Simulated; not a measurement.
Values are calculated unless marked as measured or tabulated.
Question: The californium ion Cf41+, 57 electrons, occupied as [Kr] 4d10 4f11. Code: a radial shooting solver on a logarithmic mesh with Libxc functionals. Model: scalar-relativistic Kohn-Sham, LDA (Slater exchange, VWN5 correlation), spin-polarised, spherical densities, finite nucleus; open shells are filled with parallel spins first (spin-orbit coupling, left out, can overturn this in heavy ions); Fermi nuclear charge, rms radius 5.84 fm (estimated from 0.836 A^(1/3) + 0.57 fm). Some entries of the table are withheld. Estimate them.

orbital  occ.  eigenvalue (hartree)  r(max) (bohr)  <1/r> (bohr^-1)
1s down     1             -5032.977       0.007219            137.9
1s up       1             -5032.977       0.007219            137.9
2s up       1             -1010.554        0.04372            32.57
2s down     1             -1010.544        0.04372            32.57
2p up       3             -831.0016        0.03806            26.21
2p down     3             -830.9917        0.03806            26.21
3s up       1             -301.3181         0.1242            11.96
3s down     1             -301.1530         0.1241            11.97
3p up       3             -252.0914         0.1284            10.20
3p down     3             -251.9144         0.1284            10.20
3d up       5             -213.5715         0.1052            9.388
3d down     5             -213.4295         0.1051            9.392
4s up       1             -117.5063         0.2727            5.365
4s down     1             -117.2735         0.2727            5.361
4p up       3             -100.9383         0.2929            4.678
4p down     3             -100.7235         0.2930            4.673
4d up       5             -86.01672         0.2929            4.271
4d down     5             -85.80544         0.2930            4.266
4f up       7             -71.28921         0.2463            3.976
4f down     4             -71.04543         0.2465            3.972
5s up       0             -60.67628         0.5225            2.813
5s down     0             -60.56891         0.5230            2.809
5p up       0             -54.06224         0.5655              (1)
5p down     0             -53.96855         0.5661              (2)

Answer: 
(1) 5p up <1/r> (bohr^-1): 2.528
(2) 5p down <1/r> (bohr^-1): 2.524

The run behind this took 0.22 s (wall time) on one thread (processor not recorded).
